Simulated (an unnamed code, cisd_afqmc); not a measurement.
Species: GeF, charge 0, doublet. GeF (SMILES [F][Ge], doublet).
B3LYP-D3(BJ)/def2-TZVP minimum from the unnamed code:
```xyz
2

Ge     0.0000     0.0000    -0.3885
F      0.0000     0.0000     1.3814
```
Charge 0, spin multiplicity 2.

Atomisation energy term by term, kcal/mol (programs: unnamed code, cisd_afqmc). UHF or UKS for unpaired electrons; spin-orbit terms are left out. Cores are frozen in correlated methods (noble-gas shells, and filled d and f shells in the p block). No relativity. AFQMC is phaseless with a CISD trial state; ± is one standard error, without the phaseless bias. Outlying blocks are dropped, and bars are widened where a walk drifts. Over all cases where full CI ran beside it in this data, AFQMC minus full CI had a median of +0.1 mEh and passed +0.4 mEh in a tenth of the cases. CBS(X,Y): correlation extrapolated as X^-3, Hartree-Fock from the larger set (Q,5: extrapolated as (X+1)exp(-9√X)). A bracket is a step between two methods taken in the basis named.

| term | basis | kcal/mol |
|---|---|---|
| Hartree-Fock | CBS(cc-pVQZ,cc-pV5Z) | 78.92 |
| CCSD correlation | CBS(cc-pVQZ,cc-pV5Z) | 41.42 |
| (T) | CBS(cc-pVQZ,cc-pV5Z) | 4.19 |
| CCSDT(Q) - CCSD(T) | cc-pVQZ | 0.05 |
| CCSDTQ - CCSDT(Q) | cc-pVDZ | -0.08 |
| minus zero-point energy | B3LYP-D3(BJ)/def2-TZVP, harmonic | -0.93 |
| sum: D0 |  | 123.6 |

The step beyond CCSD(T) by other levels: CCSDTQ in cc-pVDZ 0.39; AFQMC/CISD in cc-pVDZ 0.68 ± 0.19; CCSDT(Q) in cc-pVDZ 0.47; CCSDT(Q) in cc-pVTZ 0.10 kcal/mol.
